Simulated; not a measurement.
Isoelectronic series with 14 electrons, all held in the configuration [Ne] 3s2 3p2, which need not be the ground one along the series. Method: Dirac Kohn-Sham, BLYP, spin-unpolarised, spherical densities, finite nucleus; open shells fill j = l - 1/2 first; Fermi nuclear charge, rms radius of each element as measured or else 0.836 A^(1/3) + 0.57 fm; computed with a radial shooting solver on a logarithmic mesh with Libxc functionals. Total energies (hartree) and orbital eigenvalues (Ry) (* marks an orbital that is empty in some or all of the ions):

| ion | E (hartree) | 3p3/2* | 3p1/2 | 3s1/2 |
|---|---|---|---|---|
| Si | -290.00133 | -0.28698 | -0.28935 | -0.78403 |
| Ti8+ | -831.03361 | -13.09493 | -13.16592 | -15.00258 |
| Zn16+ | -1665.72393 | -40.55893 | -40.93072 | -44.12524 |
| Sr24+ | -2802.16839 | -82.44502 | -83.63091 | -88.23301 |
| Pd32+ | -4252.33160 | -138.8454 | -141.7769 | -147.8610 |
| Xe40+ | -6032.51546 | -209.9336 | -216.1318 | -223.7985 |
| Sm48+ | -8164.4126 | -295.9431 | -307.7412 | -317.1206 |
| Yb56+ | -10676.7940 | -397.1630 | -418.0093 | -429.2657 |
| Pt64+ | -13608.0996 | -513.9387 | -548.8240 | -562.1593 |
| Rn72+ | -17009.9076 | -646.6730 | -702.7587 | -718.3888 |
| Pu80+ | -20954.0742 | -795.8257 | -883.4122 | -901.5284 |
| No88+ | -25544.6710 | -961.9100 | -1096.018 | -1116.682 |
| Ds96+ | -30930.8940 | -1145.494 | -1348.551 | -1371.062 |
| Og104+ | -37350.6058 | -1347.179 | -1654.037 | -1675.664 |

Run times: 14 timed runs behind this needed 0.05 to 0.08 s of wall time each (median 0.05 s), on one thread (processor not recorded).
